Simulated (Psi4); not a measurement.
AgF, charge +1, doublet, at a GFN2-xTB geometry of the parent state (such geometries of metal compounds can be far from the true shape) (a state made from the parent by changing its charge; the spin is typed, not shown lowest) (core potentials on Ag).

Input for Psi4:
```
memory 2 GB

molecule {
1 2
Ag   -0.00000000   -0.00000000   -0.31678464
F     0.00000000    0.00000000    1.65431980
}

set {
  basis def2-svp
  reference uhf
}

energy('scf')
print_variables()
```

### Question
What does this run give for the number of basis functions, nuclear repulsion energy, total energy, <S^2>?

### Answer

| Property | Result |
|---|---|
| number of basis functions | 45 |
| nuclear repulsion energy | 45.9079 Eh |
| total energy | -245.101539 Ha |
| <S^2> | 0.762 |

These values belong to the state on which the SCF converged, which isn't shown to be the lowest.
